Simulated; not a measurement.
## Cost against result

Saddle point of CH6ClGaO, singlet (CH₄ClGaO ([CH3][Ga]([OH])[Cl]) + H₂ → CH₄ClGa ([CH3][GaH][Cl]) + H₂O (still joined by a long Ga–O bond); bonds formed: Ga1–H6, O2–H5; bonds broken: H5–H6; bonds weakened to dative contacts: Ga1–O2), PBE0-D4/def2-TZVP structure:

Ga1  (-0.425, 0.167, -0.084)
O2  (0.798, 1.194, -1.197)
C3  (0.197, -1.494, 0.709)
Cl4  (-2.425, 0.506, -0.821)
H5  (0.493, 1.760, -0.062)
H6  (0.044, 1.687, 0.829)
H7  (0.377, 1.628, -1.946)
H8  (1.241, -1.400, 1.008)
H9  (-0.406, -1.747, 1.582)
H10  (0.106, -2.302, -0.019)
(Å)

Barriers are electronic and count from the start structure reached by relaxing down the imaginary mode.

Basis: as named in each row; cores frozen in the correlated methods. Filled d shells of the heavier atoms are correlated. The def2 sets are not built for correlating such inner shells, so the correlated values are less sure here. B3LYP uses VWN-RPA correlation. Extrapolation: Hartree–Fock as exp(−7.88 √X), correlation as X^−2.97.

Times are rough, for one single point on 8 threads of a shared host (Intel Xeon 6975P-C).

The estimate by CCSD(T) at an estimated basis limit (MP2 extrapolated from triple and quadruple zeta, plus CCSD(T) − MP2 in triple zeta) is 108.2 kJ/mol.

```
      method       basis  time (s)  barrier (kJ/mol)  method less estimate
          HF      STO-3G   under 1             194.2                  85.9
      PBE-D4      STO-3G   under 1             155.1                  46.8
       SPW92    def2-SVP   under 1              38.1                 -70.1
      PBE-D4    def2-SVP   under 1              70.2                 -38.0
    B3LYP-D4       6-31G   under 1             115.4                   7.2
     PBE0-D4    def2-SVP   under 1              78.2                 -30.0
       SPW92  def2-TZVPP   under 1              50.5                 -57.7
      PBE-D4  def2-TZVPP   under 1              83.4                 -24.9
     BLYP-D4  def2-TZVPP   under 1             100.4                  -7.8
    B3LYP-D4  def2-TZVPP   under 1             103.2                  -5.1
    BHLYP-D4  def2-TZVPP         1             111.6                   3.4
   r2SCAN-D4  def2-TZVPP         1              89.0                 -19.2
CAM-B3LYP-D4  def2-TZVPP         1             101.5                  -6.8
     PBE0-D4  def2-TZVPP         1              90.0                 -18.3
  r2SCAN0-D4  def2-TZVPP         1              94.1                 -14.1
     wB97M-V    def2-SVP         2              84.9                 -23.3
  RPA on PBE  def2-TZVPP         2             106.3                  -2.0
      B2PLYP  def2-TZVPP         2             106.4                  -1.8
    PBE-QIDH  def2-TZVPP         2              98.2                 -10.1
     CCSD(T)    def2-SVP         2             102.9                  -5.3
     wB97X-V  def2-TZVPP         2             103.8                  -4.5
     wB97M-V  def2-TZVPP         2             102.4                  -5.8
      B97M-V  def2-TZVPP         2              94.1                 -14.1
         MP2  def2-QZVPP         8             107.8                  -0.5
     CCSD(T)  def2-TZVPP        21             105.9                  -2.3
```

All methods are single points on the PBE0-D4 structures.

T1 diagnostic: at most 0.013.

Labels in which every atom is bracketed show which atoms are joined, not bond orders.
